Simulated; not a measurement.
Effect of the nuclear size on neutral actinium, [Rn] 6d1 7s2. Calculated with a radial shooting solver on a logarithmic mesh with Libxc functionals: Dirac Kohn-Sham, LDA (Slater exchange, Perdew-Wang correlation), spin-unpolarised, spherical densities, finite nucleus; open shells fill j = l - 1/2 first; Fermi nuclear charge, rms radius 5.6697 fm. The rms radius is varied about that value; shifts are against it.

rms radius (fm) = 4.7172: total energy shift (eV) -82.7; density at nucleus (e/bohr^3) 5.313e+06; 1s1/2 shift (meV) -32300; 2s1/2 shift (meV) -5270; 6s1/2 shift (meV) -13.2; 6p1/2 shift (meV) 1.50; 7s1/2 shift (meV) -1.01; 6d3/2 shift (meV) 1.23; 7p1/2 (empty) shift (meV) 0.525
rms radius (fm) = 5.1254: total energy shift (eV) -48.2; density at nucleus (e/bohr^3) 5.087e+06; 1s1/2 shift (meV) -18800; 2s1/2 shift (meV) -3070; 6s1/2 shift (meV) -7.71; 6p1/2 shift (meV) 0.871; 7s1/2 shift (meV) -0.587; 6d3/2 shift (meV) 0.717; 7p1/2 (empty) shift (meV) 0.305
rms radius (fm) = 5.6697: total energy shift (eV) 0; density at nucleus (e/bohr^3) 4.825e+06; 1s1/2 shift (meV) 0.000; 2s1/2 shift (meV) 0.000; 6s1/2 shift (meV) 0.000; 6p1/2 shift (meV) 0.000; 7s1/2 shift (meV) 0.000; 6d3/2 shift (meV) 0.000; 7p1/2 (empty) shift (meV) 0.000
rms radius (fm) = 6.0836: total energy shift (eV) 38.2; density at nucleus (e/bohr^3) 4.65e+06; 1s1/2 shift (meV) 14900; 2s1/2 shift (meV) 2430; 6s1/2 shift (meV) 6.11; 6p1/2 shift (meV) -0.688; 7s1/2 shift (meV) 0.465; 6d3/2 shift (meV) -0.568; 7p1/2 (empty) shift (meV) -0.242
rms radius (fm) = 6.5712: total energy shift (eV) 84.7; density at nucleus (e/bohr^3) 4.466e+06; 1s1/2 shift (meV) 33100; 2s1/2 shift (meV) 5400; 6s1/2 shift (meV) 13.6; 6p1/2 shift (meV) -1.53; 7s1/2 shift (meV) 1.03; 6d3/2 shift (meV) -1.26; 7p1/2 (empty) shift (meV) -0.537

Slopes of the eigenvalues against <r^2> in GHz/fm^2, as finite differences over the two radii next to the reference (eigenvalue slopes, not the field-shift constants of lines): 1s1/2 760000, 2s1/2 124000, 6s1/2 311, 6p1/2 -35.1, 7s1/2 23.7, 6d3/2 -28.9, 7p1/2 (empty) -12.3.

Cost: 5 timed runs behind this took 0.16 to 0.17 s of wall time each (median 0.16 s), on one thread (processor not recorded).
